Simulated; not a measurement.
Stepwise reaction of `[SH][Zn][SH]` with ammonia, as a gas-phase model of exchange steps in deposition or etching. ΔE in kJ/mol; ΔG adds harmonic PBE0-D4 terms to CCSD(T)/CBS, at 1 bar.

Computed with an electronic-structure code on PBE0-D4/def2-TZVP structures; ΔE is electronic, products minus reactants. CCSD(T)/CBS adds triple-zeta CCSD(T) − MP2 to the extrapolated MP2 energy (def2 sets, frozen cores). This one scheme is used for every species. DFT in def2-TZVPP. B3LYP here is the variant with VWN-RPA as its local correlation; programs differ in this. Scalar relativity is left out up to krypton. Each species was taken in one conformer, which may not be the lowest.

```json
{"step": "1", "reaction": "`[SH][Zn][SH]` + NH₃ → `[NH2][Zn][SH]` + H₂S", "PBE-D4": "81.7", "B3LYP-D4": "81.6", "ωB97M-V": "82.3", "CCSD(T)/CBS": "83.1", "ΔG(600 K)": "68.4"}
{"step": "2", "reaction": "`[NH2][Zn][SH]` + NH₃ → `[NH2][Zn][NH2]` + H₂S", "PBE-D4": "82.4", "B3LYP-D4": "82.0", "ωB97M-V": "83.3", "CCSD(T)/CBS": "83.5", "ΔG(600 K)": "75.9"}
```

Problem. By hand: ΔE of the 2 steps together at CCSD(T)/CBS.

Solution. (83.1) + (83.5) = 166.6 kJ/mol, or 83.3 kJ/mol a step.

In ΔE the steps differ by no more than 0.4 kJ/mol. All are uphill at CCSD(T)/CBS. ΔG lies between 68.4 and 75.9 kJ/mol a step. PBE-D4 differs from CCSD(T)/CBS by -1.4 to -1.1 kJ/mol a step. Isolated molecules leave out the surface, adducts and barriers. Largest T1 diagnostic: 0.015.

Wall times of runs on species here (3 to 7 atoms): CCSD(T)/def2-TZVPP single point (2 runs), 0.3 to 1.6 s each on 2 threads; PBE0-D4/def2-TZVP vibrational analysis (5 runs), 2.9 s to 2.1 min each on 2 to 4 threads. They ran on AMD EPYC 7R13 or Arm Neoverse V2 (where recorded). Some hosts were shared, and the program was a development build.
